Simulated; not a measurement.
Results of a calculation; reference values are marked as such.
Eu+, 62 electrons, occupied as [Xe] 4f7 6s1.

Code: a radial shooting solver on a logarithmic mesh with Libxc functionals. Model: Dirac Kohn-Sham, B86b exchange with PBE correlation, spin-unpolarised, spherical densities, point nucleus; open shells fill j = l - 1/2 first.

Energy parts (eV):
part                      energy
total                 -295324.65
kinetic                321168.86
electron-nucleus      -724376.92
Hartree                114524.73
exchange-correlation    -6641.32

Orbitals (lengths in bohr, moments of r in powers of bohr; <r^-3> diverges for s and p1/2; r(90%) holds 90 % of the orbital's charge):
1s1/2: occ. 2; eigenvalue (eV) -48332.47; <r^4> 1.225e-06; r(90%) 0.0403; <1/r> 70.25
2s1/2: occ. 2; eigenvalue (eV) -7937.512; <r^4> 0.0001953; r(90%) 0.147; <1/r> 16.73
2p1/2: occ. 2; eigenvalue (eV) -7529.982; <r^4> 0.0001212; r(90%) 0.130; <1/r> 16.70
2p3/2: occ. 4; eigenvalue (eV) -6881.795; <r^4> 0.0001577; <r^-3> 9387; r(90%) 0.139; <1/r> 14.82
3s1/2: occ. 2; eigenvalue (eV) -1751.126; <r^4> 0.007640; r(90%) 0.366; <1/r> 6.089
3p1/2: occ. 2; eigenvalue (eV) -1575.258; <r^4> 0.006974; r(90%) 0.359; <1/r> 6.003
3p3/2: occ. 4; eigenvalue (eV) -1443.126; <r^4> 0.008495; <r^-3> 1975; r(90%) 0.377; <1/r> 5.528
3d3/2: occ. 4; eigenvalue (eV) -1139.077; <r^4> 0.006202; <r^-3> 330.7; r(90%) 0.349; <1/r> 5.404
3d5/2: occ. 6; eigenvalue (eV) -1110.331; <r^4> 0.006593; <r^-3> 295.1; r(90%) 0.354; <1/r> 5.285
4s1/2: occ. 2; eigenvalue (eV) -352.4233; <r^4> 0.1906; r(90%) 0.813; <1/r> 2.538
4p1/2: occ. 2; eigenvalue (eV) -284.5127; <r^4> 0.2186; r(90%) 0.843; <1/r> 2.431
4p3/2: occ. 4; eigenvalue (eV) -255.3870; <r^4> 0.2661; <r^-3> 436.3; r(90%) 0.886; <1/r> 2.271
4d3/2: occ. 4; eigenvalue (eV) -143.6816; <r^4> 0.3900; <r^-3> 61.59; r(90%) 0.975; <1/r> 2.050
4d5/2: occ. 6; eigenvalue (eV) -138.4591; <r^4> 0.4159; <r^-3> 54.23; r(90%) 0.991; <1/r> 2.010
4f5/2: occ. 6; eigenvalue (eV) -9.0740; <r^4> 5.723; <r^-3> 6.940; r(90%) 1.70; <1/r> 1.417
4f7/2: occ. 1; eigenvalue (eV) -8.4600; <r^4> 6.509; <r^-3> 6.664; r(90%) 1.74; <1/r> 1.396
5s1/2: occ. 2; eigenvalue (eV) -50.7822; <r^4> 6.899; r(90%) 1.99; <1/r> 0.9625
5p1/2: occ. 2; eigenvalue (eV) -32.6315; <r^4> 12.01; r(90%) 2.29; <1/r> 0.8432
5p3/2: occ. 4; eigenvalue (eV) -28.8388; <r^4> 15.43; <r^-3> 55.87; r(90%) 2.44; <1/r> 0.7860
6s1/2: occ. 1; eigenvalue (eV) -8.5451; <r^4> 418.3; r(90%) 5.60; <1/r> 0.3262

The highest occupied level is 4f7/2 at -8.460 eV. The density falls to 0.001 e/bohr^3 at r = 4.51 bohr. For comparison, the ionisation energy in NIST's Atomic Spectra Database is 11.24 eV (semi-empirical). In exact Kohn-Sham theory the highest level is minus the ionisation energy, but local and semilocal functionals leave it too shallow, through self-interaction and a potential that decays too fast; potentials with the right tail come closer.

Beside tabulated values, note that spin-unpolarised runs miss the spin-polarisation part of the exchange energy of open shells.

Cost: the run behind this took 0.21 s (wall time) on one thread (processor not recorded).
